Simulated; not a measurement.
Consider the ligand exchange at a Ga–O bond: `[GaH2][O][SbH2]` + `OCC(F)(F)F` → `FC(F)(F)C[O][GaH2]` + `[OH][SbH2]`.

Gas-phase electronic energies from the program, PBE0-D4/def2-TZVP geometries. CCSD(T)/CBS adds triple-zeta CCSD(T) − MP2 to the extrapolated MP2 energy (def2 sets, frozen cores). Functionals use def2-TZVPP. B3LYP here is the variant with VWN-RPA as its local correlation; programs differ in this. def2 core potentials past Kr. For Ga, Sb outer-core shells are correlated without core-valence functions, which leaves a few kJ/mol of doubt a bond. Scalar relativity is left out up to krypton. Each species was taken in one conformer, which may not be the lowest.

`[GaH2][O][SbH2]`:

Z-matrix (Å, degrees):
```
Ga
O 1 1.785
H 1 1.559 2 114.3
H 1 1.565 2 116.7 3 179.4
Sb 2 1.955 1 130.9 3 177.5
H 5 1.725 2 97.2 1 18.9
H 5 1.723 2 96.6 1 -71.5
```

`OCC(F)(F)F`:

```xyz
9

O    -1.411   -0.703   -0.357
C    -0.090   -0.701    0.090
C     0.466    0.702    0.227
F    -0.201    1.433    1.118
F     0.408    1.352   -0.949
F     1.749    0.662    0.604
H    -1.440   -0.327   -1.242
H    -0.071   -1.165    1.077
H     0.590   -1.255   -0.568
```

`FC(F)(F)C[O][GaH2]`:

Cartesian coordinates in Å:
```
F -1.000 1.350 -1.579
C 0.134 0.757 -1.206
F 1.141 1.353 -1.855
F 0.073 -0.518 -1.638
C 0.354 0.811 0.293
O -0.651 0.138 0.966
Ga -0.603 -1.642 1.235
H 1.360 0.404 0.471
H 0.361 1.869 0.579
H -1.958 -2.214 1.727
H 0.789 -2.309 1.006
```

`[OH][SbH2]`:

Cartesian coordinates in Å:
```
O 0.989 -0.405 -0.565
Sb -0.856 0.015 -0.003
H 0.969 -0.948 -1.357
H -0.571 -0.336 1.649
H -0.530 1.674 0.276
```

```
             level  ΔE (kJ/mol)  difference from CCSD(T)/CBS
       LDA (SPW92)          2.6                         -3.1
           BLYP-D4          2.4                         -3.3
         r2SCAN-D4          2.9                         -2.8
            B2PLYP          6.7                          1.0
          PBE-QIDH          7.2                          1.5
               PBE          3.9                         -1.8
              BLYP          4.0                         -1.7
             B3LYP          4.8                         -0.9
RPA@PBE/def2-TZVPP          4.5                         -1.2
      MP2/def2-SVP         11.7                          6.0
  CCSD(T)/def2-SVP          9.3                          3.6
   CCSD/def2-TZVPP          5.7                          0.0
     HF/def2-QZVPP          8.2                          2.5
SCS-MP2/def2-QZVPP          7.5                          1.8
     MP2/CBS(def2)          7.7                          2.0
    CCSD/CBS(def2)          5.6                         -0.1
       CCSD(T)/CBS          5.7                            0
```

Largest T1 diagnostic among the species: 0.016.

At CCSD(T), def2-SVP lies +3.5 kJ/mol from the extrapolated value and def2-TZVPP +0.2 kJ/mol. Leaving LDA and LC-ωPBE aside and taking each functional with its dispersion term where it has one, the values, not all of them listed here, spread over 6.2 kJ/mol, from revPBE-D4 to PBE-QIDH.

CCSD(T)/CBS has its own doubt, a few kJ/mol and more with outer-core shells, so smaller differences from it don't rank the levels.

Wall-clock times of runs on species here (5 to 11 atoms): BLYP-D4/def2-TZVPP single point (4 runs), 0.6 to 2.7 s each on 2 to 4 threads; PBE-D4/def2-TZVPP single point (4 runs), 0.75 to 3.3 s each on 2 to 4 threads; LC-wPBE/def2-TZVPP single point (4 runs), 0.75 to 3.8 s each on 2 to 4 threads; CCSD(T)/def2-SVP single point (4 runs), 0.9 to 27 s each on 2 to 4 threads; CCSD(T)/def2-TZVPP single point (4 runs), 11 to 77 s each on 2 to 4 threads, plus one NVIDIA H100 GPU for one of the runs; PBE0-D4/def2-TZVP vibrational analysis (4 runs), 27 s to 4.6 min each on 2 to 4 threads. They ran on various AMD EPYC, Arm Neoverse and Intel Xeon processors. The hosts and some GPUs were shared, so the times are rough. The program was a development build.
